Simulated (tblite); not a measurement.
Compound: C5H9BO2.
Cartesian coordinates in Å at the GFN2-xTB level; atoms count from 1:
```
atom  x, y, z in Å
C1     3.346   -0.610    0.472
C2     2.086   -0.839    0.294
C3     0.811   -1.042    0.129
B4    -0.270    0.097    0.219
O5    -1.619   -0.125    0.195
C6    -2.213   -1.390    0.078
O7     0.171    1.371    0.322
C8    -0.699    2.475    0.421
H9     3.995   -0.351   -0.348
H10    3.802   -0.669    1.447
H11    0.483   -2.053   -0.082
H12   -3.291   -1.254    0.188
H13   -2.007   -1.832   -0.902
H14   -1.858   -2.071    0.856
H15   -0.214    3.323   -0.065
H16   -0.873    2.713    1.473
H17   -1.657    2.269   -0.058
```

Calculated harmonic vibrations of the isolated species, GFN2-xTB (tblite), most abundant isotopes, no scaling. The method is semi-empirical: single wavenumbers can be off by several per cent or more. One conformer, not necessarily the lowest. The optimisation stopped once no atom felt more than 0.01 eV/Å.

Lowest wavenumbers of the output (negative numbers stand for imaginary wavenumbers):
```
mode    cm-1
  1     -32.9
  2      31.2
  3      89.1
  4     101.9
  5     153.6
  6     169.0
  7     182.1
  8     231.8
```

Q: Is this structure a minimum?

A: Not by this Hessian. 1 mode is imaginary beyond 20i (33i cm⁻¹), so at this level the point lies at or near a first-order saddle. The curvature is small, so loose convergence or finite differences may be the whole cause.

Q: Which atoms move in the imaginary mode?

A: 33i: H16 (methyl hydrogen) 38 %, H17 (methyl hydrogen) 31 %, H15 (methyl hydrogen) 28 %. These are shares of the mass-weighted motion.

Q: What is the remedy?

A: Step along that mode in both directions, optimise again with tighter thresholds and repeat the frequencies. The zero-point energy of this point (82.4 kcal/mol) counts the 44 real modes alone, and thermal corrections from it aren't those of a minimum.

The run took 0.84 s of wall time on one thread, Arm Neoverse N1 (aarch64), shared host. The figure is for the frequency step alone.
